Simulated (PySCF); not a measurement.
Ligand exchange on a metal centre used in film growth or etching (Zr Cl-OCH3). Isolated molecules, 0 K electronic values unless said otherwise. One relaxed conformer stands for each flexible species; it need not be the lowest.

These are B3LYP-D3(BJ)/def2-TZVP // r2SCAN-D4/def2-SVP run with PySCF 2.14.0 values and carry that method's errors. B3LYP has the VWN-RPA correlation part, as in Gaussian. 

```tsv
species	charge on the central atom (Mulliken) (e)	HOMO–LUMO gap (eV)	coordination number
0 of 4 Cl replaced by OCH3	1.32	6.48	___
1 of 4 Cl replaced by OCH3	___	6.77	4
2 of 4 Cl replaced by OCH3 ([Zr(Cl)2(OCH3)2])	1.54	___	4
4 of 4 Cl replaced by OCH3 ([Zr(OCH3)4])	1.73	7.17	4
```

**Question.** Some entries are withheld; supply them.

**Answer.** 
- 0 of 4 Cl replaced by OCH3, coordination number: 4
- 1 of 4 Cl replaced by OCH3, charge on the central atom (Mulliken) (e): 1.44
- 2 of 4 Cl replaced by OCH3 ([Zr(Cl)2(OCH3)2]), HOMO–LUMO gap (eV): 6.98
